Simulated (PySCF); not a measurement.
PySCF was given this input:
```python
from pyscf import gto, scf, dft

mol = gto.Mole()
mol.atom = '''
    O     0.044985   -0.009878    1.976274
    Si    0.010417   -0.002288    0.457660
    Cl    1.761682   -0.615550   -0.479049
    Cl   -0.360704    1.845729   -0.418436
    Cl   -1.430726   -1.223646   -0.409422
'''
mol.basis = '3-21g'
mol.charge = -1
mol.spin = 0
mol.verbose = 3
mol.build()

mf = dft.RKS(mol)
mf.xc = 'm062x'
mf.kernel()
```

Problem. Give the total energy at the level M062X/3-21G in PySCF.

Solution. -1736.8378 Eh

Problem. Estimate the Mulliken (on the basis functions themselves) charges in atom order that M062X/3-21G returns for this input.

Solution. O1 -0.61, Si2 0.95, Cl3 -0.45, Cl4 -0.45, Cl5 -0.45

Problem. What nuclear repulsion energy does M062X/3-21G give?

Solution. 432.5733 Eh

Problem. Give the HOMO-LUMO gap at the level M062X/3-21G.

Solution. 9.84 eV

Problem. What number of basis functions does M062X/3-21G give?

Solution. 61
